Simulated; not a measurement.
Values are calculated unless marked as measured or tabulated.
Pr36+, configuration [Ne] 3s1.75 3p6 3d5 4p0.25 (fractional occupations, a model configuration).

Level of theory: Dirac Kohn-Sham, BLYP, spin-unpolarised, spherical densities, point nucleus; open shells are shared between the two j in proportion to 2j + 1 (a radial shooting solver on a logarithmic mesh with Libxc functionals).

Energy parts (hartree):
total: -8303.5865
kinetic: 8990.2888
electron-nucleus: -18688.0587
Hartree: 1550.2691
exchange-correlation: -156.0858

Orbitals (lengths in bohr, moments of r in powers of bohr):
orbital,occ.,eigenvalue (hartree),<r^4>,small-component weight
1s1/2,2,-1600.815,1.644e-06,4.78e-02
2s1/2,2,-310.4462,0.0002609,1.05e-02
2p1/2,2,-297.4083,0.0001630,1.05e-02
2p3/2,4,-279.4897,0.0002040,9.90e-03
3s1/2,1.75,-109.0561,0.008586,3.62e-03
3p1/2,2,-103.8341,0.007627,3.57e-03
3p3/2,4,-99.78214,0.008874,3.40e-03
3d3/2,2,-91.36500,0.005900,3.27e-03
3d5/2,3,-90.43923,0.006180,3.22e-03
4s1/2,0,-54.35146,0.1142,1.67e-03
4p1/2,0.0833333,-52.15668,0.1134,1.63e-03
4p3/2,0.166667,-50.75491,0.1266,1.58e-03
4d3/2,0,-47.35981,0.1160,1.50e-03
4d5/2,0,-47.03722,0.1196,1.48e-03
4f5/2,0,-43.60526,0.08102,1.33e-03
4f7/2,0,-43.50580,0.08206,1.32e-03
5p1/2,0,-31.79339,0.8459,9.34e-04
5p3/2,0,-31.14594,0.9171,9.14e-04

The highest occupied level is 4p3/2 at -1381.1 eV. The configuration is held as typed, so some empty levels lie below it. The density falls to 0.001 e/bohr^3 at r = 1.01 bohr. Summed over all electrons, <r^2> = 1.036 bohr^2, which gives a Langevin (diamagnetic) susceptibility term of -0.821 x 10^-6 cm^3/mol.

Cost: the calculation behind this took 0.15 s of wall time on one thread (processor not recorded).
